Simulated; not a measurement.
Reactions of `O[SiH2][TeH]`.

Isolated molecules relaxed with PBE0-D4/def2-TZVP; ΔE leaves out vibrations. CCSD(T)/CBS is the MP2 limit (def2-TZVPP, def2-QZVPP) plus CCSD(T) − MP2 in def2-TZVPP, frozen cores. This one scheme is used for every species, atoms too. Functionals use def2-TZVPP. No spin–orbit coupling; open shells (•) take unrestricted orbitals. Spin–orbit coupling would lower the free atoms: a little for O, Si; strongly for Te. def2 core potentials past Kr. Bonds to Ge, Te are less sure, by a few kJ/mol each and by 10 to 20 or more in all where they break to atoms, as the def2 sets lack core-valence functions. Scalar relativity is left out up to krypton. One conformer a species, not always the lowest.

```tsv
reaction	CCSD(T)/CBS(def2) (kJ/mol)
`O[SiH2][TeH]` + NH₃ → `N[SiH2][TeH]` + H₂O	38
`O[SiH2][TeH]` + `CB(F)C(N)F` → `NC(F)[TeH]` + `CB(F)[SiH2]O`	144
`O[SiH2][TeH]` + `[NH2][AlH][GeH2][F]` → `[NH2][AlH][SiH2][TeH]` + `[OH][GeH2][F]`	58
`O[SiH2][TeH]` + PH₃ → `P[TeH]` + `O[SiH3]`	34
`O[SiH2][TeH]` + H₂ → `[SiH3][TeH]` + H₂O	?
`O[SiH2][TeH]` + `N[SiH](O)O` → `N[Si](O)(O)[TeH]` + `O[SiH3]`	0
`O[SiH2][TeH]` → 4 H• + O• + Si• + Te•	?
```

Task: Fill in the missing values. (Estimate.)

Result: Computed: `O[SiH2][TeH]` + H₂ → `[SiH3][TeH]` + H₂O: +70.0 kJ/mol; `O[SiH2][TeH]` → 4 H• + O• + Si• + Te•: +2144.2 kJ/mol.

Largest T1 diagnostic: 0.013, for PH₃.

Wall times of runs on species here (2 to 12 atoms): PBE0-D4/def2-TZVPP single point (17 runs), 0.05 to 4.3 s each; PBE0-D4/def2-TZVP vibrational analysis (14 runs), 0.15 s to 3.4 min each. They ran on 2 to 4 threads of various AMD EPYC, Arm Neoverse and Intel Xeon processors (where recorded). Some hosts were shared, and the program was a development build.
